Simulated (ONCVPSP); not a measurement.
**Pseudopotential generation for tellurium (Te): ONCV, PBE, scalar-relativistic.**

ONCVPSP 4.0.1 was run on this input:

```
# ATOM AND REFERENCE CONFIGURATION
# atsym  z   nc   nv     iexc    psfile
  Te 52.00    9    2        4      upf
#
#   n    l    f
    1    0    2.00
    2    0    2.00
    2    1    6.00
    3    0    2.00
    3    1    6.00
    3    2   10.00
    4    0    2.00
    4    1    6.00
    4    2   10.00
    5    0    2.00
    5    1    4.00
#
# PSEUDOPOTENTIAL AND OPTIMIZATION
# lmax
    2
#
#   l,   rc,      ep,       ncon, nbas, qcut
    0    1.85    0.00    4    7    3.50
    1    2.15    0.00    3    8    4.30
    2    1.90    0.07    3    6    5.30
#
# LOCAL POTENTIAL
# lloc, lpopt,  rc(5),   dvloc0
    4    4    1.15    0.00
#
# VANDERBILT-KLEINMAN-BYLANDER PROJECTORs
# l, nproj, debl
    0    3    1.00
    1    1    3.30
    2    2    3.20
#
# MODEL CORE CHARGE
# icmod, fcfact, rcfact
    3    2.25    1.10
#
# LOG DERIVATIVE ANALYSIS
# epsh1, epsh2, depsh
   -2.00    5.00    0.02
#
# OUTPUT GRID
# rlmax, drl
    6.00    0.01
#
# TEST CONFIGURATIONS
# ncnf
    4
# nvcnf
#   n    l    f
    2
    5    0    2.00
    5    1    3.00
#
    2
    5    0    2.00
    5    1    2.00
#
    2
    5    0    2.00
    5    1    1.00
#
    2
    5    0    0.00
    5    1    6.00
#
```

Command:

```bash
oncvpsp.x < Te.dat > Te.out
```

The program printed (shortened: citation, most of the input echo, consistency checks and plot data are left out):

```
ONCVPSP  (Optimized Norm-Conservinng Vanderbilt PSeudopotential)
scalar-relativistic version 4.0.1

#   n    l    f        energy (Ha)
    1    0    2.00    -1.1623554E+03
    2    0    2.00    -1.7824669E+02
    2    1    6.00    -1.6000618E+02
    3    0    2.00    -3.5471808E+01
    3    1    6.00    -2.9543182E+01
    3    2   10.00    -2.0581524E+01
    4    0    2.00    -6.0411404E+00
    4    1    6.00    -4.2044566E+00
    4    2   10.00    -1.5307180E+00
    5    0    2.00    -5.5523108E-01
    5    1    4.00    -2.1877984E-01

Reference configufation results
  iterations    25
  all-electron total energy (Ha)   -6.79448158D+03

Begin loop to  construct optimized pseudo wave functions
and semi-local pseudopoentials for all angular momenta

   Wellstate for l =  0  n =  6
     eigenvalue =   0.4448
     asymptotic potential =   0.9448
     half-point radius =  4.3169

   Wellstate for l =  0  n =  7
     eigenvalue =   1.4448
     asymptotic potential =   1.9448
     half-point radius =  4.5553

Calculating optimized projector #   1

 for l=   0

    Fraction of norm inside rc  0.406734
    Optimizing pswf for qcut=   3.51 a_B^-1,  ecut=   6.16 Ha
    Residual kinetic energy error=  4.82D-03 Ha

    Energy error per electron        Cutoff
         Ha          eV             Ha
         0.01000     0.27211        5.35
         0.00100     0.02721       13.54
         0.00010     0.00272       30.42
         0.00001     0.00027       36.39

Calculating optimized projector #   2

 for l=   0

    Fraction of norm inside rc  0.146295
    Optimizing pswf for qcut=   3.51 a_B^-1,  ecut=   6.16 Ha
    Residual kinetic energy error=  4.76D-03 Ha

    Energy error per electron        Cutoff
         Ha          eV             Ha
         0.01000     0.27211        5.35
         0.00100     0.02721       13.22
         0.00010     0.00272       44.61
         0.00001     0.00027       53.08

Calculating optimized projector #   3

 for l=   0

    Fraction of norm inside rc  0.094807
    Optimizing pswf for qcut=   3.51 a_B^-1,  ecut=   6.16 Ha
    Residual kinetic energy error=  9.04D-03 Ha

    Energy error per electron        Cutoff
         Ha          eV             Ha
         0.01000     0.27211        6.05
         0.00100     0.02721       13.33
         0.00010     0.00272       52.58
         0.00001     0.00027       70.28

Calculating optimized projector #   1

 for l=   1

    Fraction of norm inside rc  0.343257
    Optimizing pswf for qcut=   4.30 a_B^-1,  ecut=   9.25 Ha
    Residual kinetic energy error=  6.04D-05 Ha

    Energy error per electron        Cutoff
         Ha          eV             Ha
         0.01000     0.27211        2.53
         0.00100     0.02721        6.64
         0.00010     0.00272        9.03
         0.00001     0.00027       33.58

   Wellstate for l =  2  n =  5
     eigenvalue =   0.0700
     asymptotic potential =   0.5700
     half-point radius = 15.1473

   Wellstate for l =  2  n =  7
     eigenvalue =   3.2700
     asymptotic potential =   3.7700
     half-point radius =  3.7811

Calculating optimized projector #   1

 for l=   2

    Fraction of norm inside rc  0.013693
    Optimizing pswf for qcut=   5.29 a_B^-1,  ecut=  14.02 Ha
    Residual kinetic energy error=  3.84D-04 Ha

    Energy error per electron        Cutoff
         Ha          eV             Ha
         0.01000     0.27211        1.89
         0.00100     0.02721       11.88
         0.00010     0.00272       33.96
         0.00001     0.00027       70.06

Calculating optimized projector #   2

 for l=   2

    Fraction of norm inside rc  0.143469
    Optimizing pswf for qcut=   5.29 a_B^-1,  ecut=  14.02 Ha
    Residual kinetic energy error=  1.02D-01 Ha

    Energy error per electron        Cutoff
         Ha          eV             Ha
         0.01000     0.27211       41.95
         0.00100     0.02721       67.86

Construct Vanderbilt / Kleinmman-Bylander projectors

B matrix Hermiticity error, ll=   0
   1   2    7.6692E-05
   1   3   -1.4626E-04
   2   3    5.2642E-05

  Orthonormal projector coefficients -3.5442E+01  9.0314E+00  1.1984E+00

B matrix Hermiticity error, ll=   2
   1   2   -6.4933E-05

  Orthonormal projector coefficients -7.9291E+00  2.1542E+00

Model core correction analysis
  based on d2Exc/dn_idn_j

d2excae - all-electron derivatives

   -2.459496D-02   -1.975620D-02
   -1.975592D-02   -2.089406D-02

d2excps - pseudofunction derivatives with no core correction

   -3.328246D-02   -2.348568D-02
   -2.348761D-02   -2.225706D-02

rms 2nd derivative error    5.127499E-03

rmatch, rhocmatch    1.6222    0.9752

Teter function model core charge with specified parameters

d2excps - pseudofunction derivatives with core correction

   -3.010977D-02   -2.207098D-02
   -2.207213D-02   -2.169978D-02

rms 2nd derivative error    3.232080E-03

Pseudoatom total energy   -8.093928

Diagnostic tests using Vanderbilt-Kleinman-Bylander pseudopotentials
  1 or more projectors used as specified by nproj input data

   l    rcore       rmatch      e in        delta e   norm test  slope test

   0   1.8503737   1.9065550  -0.5552311  -0.0000038   1.0000521   1.0000759
   0   1.8503737   1.9065550   0.4447689  -0.0000186   1.0003119   1.0003119
   0   1.8503737   1.9065550   1.4447689   0.0000031   1.0002635   1.0002635

   1   2.1617573   2.2273930  -0.2187798   0.0000189   0.9999948   1.0012109

   2   1.9065550   1.9644422   0.0700000  -0.0009191   1.0022678   1.0022678
run_diag: lschvkbbe ERROR   2   3   2  60  3.26999999E+00  2.89299999E+00
   2   1.9065550   1.9644422   3.2700000  -0.3770000   0.3380473   0.5903810

 Testing for bound ghosts
   n   l    E NL Schr. Eq   E Basis Diag.   E Cutoff

       0                       -5.436476     76.17  WARNING - GHOST(-)
   1   0       -0.555235       -0.553421     76.17

   2   1       -0.218761       -0.214488     47.25

       2                       -0.381801     49.41  WARNING - GHOST(-)

 Testing for highly-localized positive-energy ghosts
       l    <radius>/rc     E Basis Diag.   E Cutoff

       0        0.265552        0.536822     76.17  WARNING - GHOST(+)

       1        0.343643       -0.071854     47.25  WARNING - GHOST(+)

Test configuration 0

   n   l     f        eae           eps        diff
   1   0  2.0000-1162.35542702
   2   0  2.0000 -178.24669001
   2   1  6.0000 -160.00617970
   3   0  2.0000  -35.47180848
   3   1  6.0000  -29.54318162
   3   2 10.0000  -20.58152409
   4   0  2.0000   -6.04114043
   4   1  6.0000   -4.20445660
   4   2 10.0000   -1.53071796
   5   0  2.0000   -0.55523108   -0.55523487   -3.79D-06
   5   1  4.0000   -0.21877984   -0.21876091    1.89D-05

    Total energies and differences
      AE_ref= -6.79448158D+03  AE_tst= -6.79448158D+03  dif=  0.00D+00
      PS_ref= -8.09392846D+00  PS_tst= -8.09392846D+00  dif= -7.11D-15
      PSP excitation error=  7.11D-15

Test configuration 1

   n   l     f        eae           eps        diff
   1   0  2.0000-1162.69189848
   2   0  2.0000 -178.58157394
   2   1  6.0000 -160.34125294
   3   0  2.0000  -35.80595409
   3   1  6.0000  -29.87734254
   3   2 10.0000  -20.91568308
   4   0  2.0000   -6.37386034
   4   1  6.0000   -4.53702394
   4   2 10.0000   -1.86233163
   5   0  2.0000   -0.86152193   -0.85682058    4.70D-03
   5   1  3.0000   -0.50283714   -0.50017786    2.66D-03

    Total energies and differences
      AE_ref= -6.79448158D+03  AE_tst= -6.79412405D+03  dif=  3.58D-01
      PS_ref= -8.09392846D+00  PS_tst= -7.73739915D+00  dif=  3.57D-01
      PSP excitation error=  1.00D-03

Test configuration 2

   n   l     f        eae           eps        diff
   1   0  2.0000-1163.08063762
   2   0  2.0000 -178.96723614
   2   1  6.0000 -160.72726474
   3   0  2.0000  -36.19016583
   3   1  6.0000  -30.26158127
   3   2 10.0000  -21.29992836
   4   0  2.0000   -6.75512185
   4   1  6.0000   -4.91791573
   4   2 10.0000   -2.24124864
   5   0  2.0000   -1.20225398   -1.18557057    1.67D-02
   5   1  2.0000   -0.81967105   -0.81031173    9.36D-03

    Total energies and differences
      AE_ref= -6.79448158D+03  AE_tst= -6.79346532D+03  dif=  1.02D+00
      PS_ref= -8.09392846D+00  PS_tst= -7.08407122D+00  dif=  1.01D+00
      PSP excitation error=  6.41D-03

Test configuration 3

   n   l     f        eae           eps        diff
   1   0  2.0000-1163.51337061
   2   0  2.0000 -179.39520717
   2   1  6.0000 -161.15576470
   3   0  2.0000  -36.61586663
   3   1  6.0000  -30.68732196
   3   2 10.0000  -21.72568818
   4   0  2.0000   -7.17609758
   4   1  6.0000   -5.33824560
   4   2 10.0000   -2.65840698
   5   0  2.0000   -1.56894548   -1.52933072    3.96D-02
   5   1  1.0000   -1.16154976   -1.14198027    1.96D-02

    Total energies and differences
      AE_ref= -6.79448158D+03  AE_tst= -6.79247682D+03  dif=  2.00D+00
      PS_ref= -8.09392846D+00  PS_tst= -6.10993324D+00  dif=  1.98D+00
      PSP excitation error=  2.08D-02

Test configuration 4

   n   l     f        eae           eps        diff
   1   0  2.0000-1162.45868572
   2   0  2.0000 -178.34831395
   2   1  6.0000 -160.10742993
   3   0  2.0000  -35.57488871
   3   1  6.0000  -29.64619061
   3   2 10.0000  -20.68444024
   4   0  2.0000   -6.14296498
   4   1  6.0000   -4.30547135
   4   2 10.0000   -1.62744425
   5   1  6.0000   -0.25810108   -0.25305427    5.05D-03

    Total energies and differences
      AE_ref= -6.79448158D+03  AE_tst= -6.79379430D+03  dif=  6.87D-01
      PS_ref= -8.09392846D+00  PS_tst= -7.41102541D+00  dif=  6.83D-01
      PSP excitation error=  4.38D-03
```

Note: ghosts flagged at negative energy: s at -147.9 eV, d at -10.4 eV, p at -1.96 eV; GHOST(+) flagged for s at 14.6 eV. A true bound ghost makes a file unfit for plane-wave use.

The run took about 4.5 s on one core of a shared server CPU.
